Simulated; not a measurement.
Reactions of H8SSi3 (`[SiH3][SiH2]S[SiH3]`).

Gas-phase electronic energies from the program, PBE0-D4/def2-TZVP geometries. CBS: MP2 limit from def2 TZ/QZ plus the TZ coupled-cluster correction, frozen cores. This one scheme is used for every species, atoms too. For atomizations the MP2-based limit and the directly extrapolated one differ by several kJ/mol either way, and by 10 to 25 for some Ge, Se and Sn compounds, so smaller differences from it don't rank the levels. Functionals use def2-TZVPP. Open shells (•) are unrestricted, without spin–orbit coupling. Spin–orbit coupling would lower the free atoms: a little for S, Si. Elements past krypton have def2 core potentials. For Ge, Te outer-core shells are correlated without core-valence functions, so the limit isn't a true one: a few kJ/mol of doubt a bond, and 10 to 20 or more in all where bonds break to atoms. Scalar relativity is left out up to krypton. One conformer a species, not always the lowest.

| reaction | PBE0-D4 (eV) | MP2/CBS(def2) (eV) | CCSD/CBS(def2) (eV) |
| --- | --- | --- | --- |
| `[SiH3][SiH2]S[SiH3]` → 8 H• + S• + 3 Si• | 36.11 | 36.34 | 36.30 |
| `[SiH3][SiH2]S[SiH3]` + `[NH2][AlH][OH]` → `[NH2][AlH][O][SiH2][SiH3]` + `[SiH3]S` | -0.33 | -0.34 | -0.45 |
| `[SiH3][SiH2]S[SiH3]` + HCl → `[SiH3]S[SiH2]Cl` + SiH₄ | -0.91 | -1.12 | -1.03 |
| `[SiH3][SiH2]S[SiH3]` + `BNC=C` → `BN(C=C)[SiH2][SiH3]` + `[SiH3]S` | 0.47 | 0.38 | 0.36 |
| `[SiH3][SiH2]S[SiH3]` + `C[Te]CO` → `C[Te][SiH2][SiH3]` + `OCS[SiH3]` | 0.11 | 0.18 | 0.16 |
| `[SiH3][SiH2]S[SiH3]` + `C[SiH](O)O` → `C[SiH](O)O[SiH3]` + `[SiH3][SiH2]S` | -0.29 | -0.36 | -0.45 |
| `[SiH3][SiH2]S[SiH3]` + `C=C[SiH2]NC` → `CN[SiH2][SiH3]` + `C=C[SiH2]S[SiH3]` | 0.02 | 0.02 | 0.03 |
| `[SiH3][SiH2]S[SiH3]` + `[SH][GeH3]` → `[SiH3][SiH2][S][GeH3]` + `[SiH3]S` | 0.01 | -0.01 | -0.01 |
| `[SiH3][SiH2]S[SiH3]` + `[F][GeH2][CH2][GeH3]` → `[F][GeH2][CH2][SiH3]` + `[SiH3][SiH2][S][GeH3]` | -0.02 | 0.03 | 0.01 |

(1) Give the CCSD(T)/CBS values in the same order. (Estimate.)

Largest T1 diagnostic: 0.014, for `BN(C=C)[SiH2][SiH3]`.

Results:

(1) Computed: 36.65, -0.41, -1.02, 0.36, 0.17, -0.40, 0.03, -0.01, 0.01 eV.

Wall-clock times of runs on species here (2 to 16 atoms): PBE0-D4/def2-TZVPP single point (22 runs), 0.2 to 12 s each on 2 to 4 threads, plus one NVIDIA H100 GPU for one of the runs; PBE0-D4/def2-TZVP vibrational analysis (15 runs), 1.5 s to 3.4 min each on 2 to 4 threads, plus one NVIDIA H100 GPU for one of the runs. They ran on various AMD EPYC, Arm Neoverse and Intel Xeon processors (where recorded). Some hosts and some GPUs were shared, so the times are rough. The program was a development build.
